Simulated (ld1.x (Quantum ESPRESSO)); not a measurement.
PBEsol TM dataset for rubidium (Rb), scalar-relativistic all-electron reference.

The input file (ld1.x (Quantum ESPRESSO) 7.5):

```
&input
   title='Rb', zed=37., rel=1, dft='PBESOL', iswitch=3,
   config='[Kr] 4d0 5s0.5 5p0.5',
   nld=3, rlderiv=4.55, eminld=-2.0, emaxld=5.0, deld=0.02
 /
 &inputp
   pseudotype=2, tm=.true., lloc=-2, rcloc=3.25,
   nlcc=.true., rcore=2.00,
   file_pseudopw='Rb.UPF', file_wfcaegen='ae.wfc', file_wfcncgen='nc.wfc', file_beta='beta', file_chi='chi'
 /
3
5S  1  0   0.50   0.00  3.80  3.80  0.0
5P  2  1   0.50   0.00  3.25  3.25  0.0
4D  3  2   0.00   0.00  4.20  4.20  0.0
 &test
   configts(1)='4d0 5s0.5 5p0.5'
 /
```

Command:

```bash
ld1.x < Rb.in > Rb.out
```

Resulting log (shortened: banner, matrices, multipoles, cross overlaps and the repeated all-electron block are left out):

```
Program LD1 v.7.5
     --------------------------- All-electron run ----------------------------

     Rb
     scalar relativistic calculation

     atomic number is 37.00
     dft =PBESOL   lsd =0 sic =0 latt =0  beta=0.20 tr2=1.0E-14
     Exchange-correlation= PBESOL
                           (   1   4  10   8   0   0   0)
     mesh =1219 r(mesh) = 100.89517 a.u. xmin = -7.00 dx = 0.01250
     1 Ry =  13.60569312 eV, c = 137.03599908

     n l     nl                  e(Ry)          e(Ha)          e(eV)
     1 0     1S 1( 2.00)     -1104.2314      -552.1157    -15023.8330
     2 0     2S 1( 2.00)      -147.5606       -73.7803     -2007.6641
     2 1     2P 1( 6.00)      -130.8486       -65.4243     -1780.2855
     3 0     3S 1( 2.00)       -21.9253       -10.9626      -298.3083
     3 1     3P 1( 6.00)       -16.5671        -8.2836      -225.4070
     4 0     4S 1( 2.00)        -2.4002        -1.2001       -32.6558
     4 1     4P 1( 6.00)        -1.2284        -0.6142       -16.7137
     3 2     3D 1(10.00)        -7.6985        -3.8492      -104.7433
     4 2     4D 1( 0.00)        -0.0227        -0.0114        -0.3093
     5 0     5S 1( 0.50)        -0.1879        -0.0940        -2.5568
     5 1     5P 1( 0.50)        -0.0786        -0.0393        -1.0693

     final scf error:  6.9E-15 reached in  36 iterations

     Etot =   -5958.634222 Ry,   -2979.317111 Ha,  -81071.348655 eV

     Ekin =    6102.090012 Ry,    3051.045006 Ha,   83023.164113 eV
     Encl =  -14362.379925 Ry,   -7181.189962 Ha, -195410.133770 eV
     Eh   =    2499.186588 Ry,    1249.593294 Ha,   34003.165780 eV
     Exc  =    -197.530898 Ry,     -98.765449 Ha,   -2687.544778 eV

     normalization and overlap integrals

     s(1S/1S) =  1.000000  <r> =   0.0403  <r2> =    0.0022  r(max) =   0.0264
     s(2S/2S) =  1.000000  <r> =   0.1779  <r2> =    0.0373  r(max) =   0.1498
     s(2P/2P) =  1.000000  <r> =   0.1552  <r2> =    0.0294  r(max) =   0.1196
     s(3S/3S) =  1.000000  <r> =   0.5110  <r2> =    0.2999  r(max) =   0.4500
     s(3P/3P) =  1.000000  <r> =   0.5191  <r2> =    0.3150  r(max) =   0.4444
     s(4S/4S) =  1.000000  <r> =   1.4545  <r2> =    2.4137  r(max) =   1.2543
     s(4P/4P) =  1.000000  <r> =   1.7214  <r2> =    3.4402  r(max) =   1.4213
     s(3D/3D) =  1.000000  <r> =   0.5255  <r2> =    0.3385  r(max) =   0.3922
     s(4D/4D) =  1.000000  <r> =   8.0383  <r2> =   82.6128  r(max) =   6.6133
     s(5S/5S) =  1.000000  <r> =   5.2465  <r2> =   31.6775  r(max) =   4.3780
     s(5P/5P) =  1.000000  <r> =   7.4279  <r2> =   63.1867  r(max) =   6.2908

     ------------------------ End of All-electron run ------------------------

     --------------------- Generating NC pseudopotential ---------------------

      Generating local potential from pseudized AE potential:
      Matching radius rcloc =   3.2500
      Enforcing V''(0)=0 (lloc=-2)

      Local pseudo, rcloc= 3.284 Estimated cut-off energy=     2.96 Ry

      Computing core charge for nlcc:

       r > 2.02 : true rho core
       r < 2.02 : rho core = a sin(br)/r    a=   3.02  b=   1.26

      Integrated core pseudo-charge :   7.02

      Wfc   5S  rcut= 3.816  Using Troullier-Martins method

      Wfc   5P  rcut= 3.284  Using Troullier-Martins method

      Wfc   4D  rcut= 4.217  Using Troullier-Martins method

     ------------------- End of pseudopotential generation -------------------

     Computing logarithmic derivative in   4.57383
     Computing logarithmic derivative in   4.57383
     Computing the partial wave expansion
     R is outside the sphere for l=    0 j= 0.00
     R is outside the sphere for l=    1 j= 0.00
     R is outside the sphere for l=    2 j= 0.00

     ---------------------- Testing the pseudopotential ----------------------

     Rb
     scalar relativistic calculation

     atomic number is 37.00   valence charge is  1.00
     dft =PBESOL   lsd =0 sic =0 latt =0  beta=0.20 tr2=1.0E-14
     mesh =1219 r(mesh) = 100.89517 xmin = -7.00 dx = 0.01250

     n l     nl             e AE (Ry)        e PS (Ry)    De AE-PS (Ry)
     3 2     4D   1( 0.00)       -0.02273       -0.02273       -0.00000
     1 0     5S   1( 0.50)       -0.18792       -0.18792        0.00000
     2 1     5P   1( 0.50)       -0.07859       -0.07859       -0.00000

     eps = 4.5E-16  iter =  3

     Etot =   -5958.634222 Ry,   -2979.317111 Ha,  -81071.348655 eV
     Etotps =    -5.910724 Ry,      -2.955362 Ha,     -80.419502 eV

     Ekin =       0.117903 Ry,       0.058952 Ha,       1.604152 eV
     Encl =      -0.367185 Ry,      -0.183593 Ha,      -4.995810 eV
     Ehrt =       0.142942 Ry,       0.071471 Ha,       1.944826 eV
     Ecxc =      -5.845747 Ry,      -2.922873 Ha,     -79.535437 eV
     (Ecc =      -5.665586 Ry,      -2.832793 Ha,     -77.084227 eV)
     Epseu=       0.041363 Ry,       0.020681 Ha,       0.562767 eV

     ---------------------- End of pseudopotential test ----------------------
```

Note: ghost state, extra bound levels that the all-electron valence spectrum of the same l lacks: p at -567.1 eV. A true bound ghost makes a file unfit for plane-wave use.

Generation and configuration tests took about 2.4 s on one core of a shared server CPU.
